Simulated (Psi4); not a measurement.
C₄H₃S, doublet (typed; the unrestricted solution is spin-contaminated), at a GFN2-xTB geometry.

Psi4 was given this input:
```
memory 2 GB

molecule mol {
0 2
S    -0.004261    0.013358    1.148053
C     0.019290    1.290200   -0.067535
C    -0.017288   -1.194830   -0.085886
C     0.015705    0.730941   -1.268439
C    -0.004656   -0.668486   -1.339947
H     0.033109    2.310608    0.249309
H    -0.033643   -2.228570    0.199628
H    -0.009603   -1.242711   -2.246940
}

set {
  basis 3-21g
  reference uhf
  freeze_core true
}

energy('mp2')
print_variables()
```

Problem. What does this run give for the nuclear repulsion energy, total energy, MP2 correlation energy, SCF-reference <S^2>, number of basis functions?

Solution. 
The nuclear repulsion energy comes out as 193.3420 Eh. The total energy is -548.184390 Ha and the MP2 correlation energy comes out as -0.3617 Eh. The SCF-reference <S^2> is 1.157 and the number of basis functions comes out as 55.

These values belong to the state on which the SCF converged, which isn't shown to be the lowest.
